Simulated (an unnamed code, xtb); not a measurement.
# Isomers of C2H6Al2 in order of energy

7 gas-phase structures of C2H6Al2, found in a search over its isomers (lower ones may exist). Each was relaxed with GFN2-xTB; where two conformers were screened, the lower at r2SCAN-D4/def2-SVP is listed:

A. a singlet given by its coordinates
B. `C=[CH][AlH][AlH2]`, a singlet
C. `C=[C]([AlH2])[AlH2]`, a singlet
D. a singlet given by its coordinates
E. `[AlH2]/[CH]=[CH]\[AlH2]`, a singlet
F. `[AlH2]/[CH]=[CH]/[AlH2]`, a singlet
G. `[CH2]1[CH2][AlH][AlH]1`, a singlet

D (Å):

```xyz
10

C    -1.2276   -1.6899   -0.3212
C    -2.1183   -0.5149    2.3800
Al   -0.7475   -1.8137    1.6441
Al   -2.5990   -0.3921    0.4150
H    -0.4695   -1.3041   -1.0167
H    -1.6090   -2.6021   -0.8021
H     0.3393   -2.6511    2.3664
H    -1.7369    0.3973    2.8610
H    -2.8766   -0.9023    3.0744
H    -3.6882    0.4419   -0.3072
```

Close contacts (Å): C1–Al3 2.03, C1–Al4 2.03, C2–Al3 2.03, C2–Al4 2.03, Al3–Al4 2.64, C1–H5 1.10, C1–H6 1.10, C2–H8 1.10, C2–H9 1.10, Al3–H7 1.55, Al4–H10 1.55.

A (Å):

```tsv
atom	x (Å)	y (Å)	z (Å)
C	0.6511	0.6043	-0.3889
C	0.8080	-0.5995	0.1932
Al	-1.1472	-0.7710	1.0908
Al	-0.0209	-2.4969	-0.4401
H	1.4526	1.2888	-0.6364
H	-0.8950	-2.2102	1.8187
H	1.8599	-0.8261	0.4417
H	-1.6023	0.4755	1.9201
H	-1.9162	-1.0714	-0.3308
H	-0.3516	0.9516	-0.6299
```

Close contacts (Å): C1–C2 1.35, C2–Al3 2.16, C2–Al4 2.17, Al3–Al4 2.57, C1–H5 1.08, C1–H10 1.09, C2–H7 1.10, Al3–H6 1.63, Al3–H8 1.56, Al3–H9 1.64.

Question: Make a reasoned guess at their ranking by r2SCAN-D4/def2-SVP single-point energy.

Answer: Calculated order at r2SCAN-D4/def2-SVP: D (0.0), G (86.0), A (109.9), F (119.8), C (121.6), E (123.2), B (145.7) kJ/mol. Less than 1 kcal/mol parts F and C; C and E, so the order within those pairs means little.

Energies above the lowest of each column, in kJ/mol; the last columns are at B3LYP/6-31G* geometries and were run for some of them only (a dash: not run or not comparable):

| structure | GFN2-xTB | HF/STO-3G | r2SCAN-D4/def2-SVP | B3LYP/6-31G* | CCSD(T)/def2-SVP + ΔMP2/def2-TZVPP |
| --- | --- | --- | --- | --- | --- |
| D | 40.4 | 0.0 | 0.0 | 0.0 | 0.0 |
| G | 69.0 | 124.1 | 86.0 | 78.8 | 94.0 |
| A | 57.1 | 263.9 | 109.9 | – | – |
| F | 0.0 | 126.6 | 119.8 | – | – |
| C | 11.1 | 143.7 | 121.6 | – | – |
| E | 19.3 | 103.0 | 123.2 | – | – |
| B | 67.8 | 214.9 | 145.7 | – | – |

CCSD(T)/def2-SVP + ΔMP2/def2-TZVPP puts D lowest of those it was run on; GFN2-xTB picks F. Some further structures that were screened fall inside this span and aren't listed. Flexible structures stand in one conformer each, not always the lowest. Frequencies (B3LYP/6-31G*) were run for D, G alone. ΔMP2 is the change of the MP2 energy from the smaller to the larger basis.

Over these structures GFN2-xTB departs from r2SCAN-D4/def2-SVP by 45.7 kJ/mol on average once a common shift is removed. The r2SCAN-D4/def2-SVP energy: about 6.6 s on a shared host. (unnamed code, xtb 6.7.1; Pople sets with spherical d functions.)

Hardware used for the timed runs behind this: one thread of AMD EPYC (Zen 3). The machines were shared with other jobs. The unnamed code was a development build.
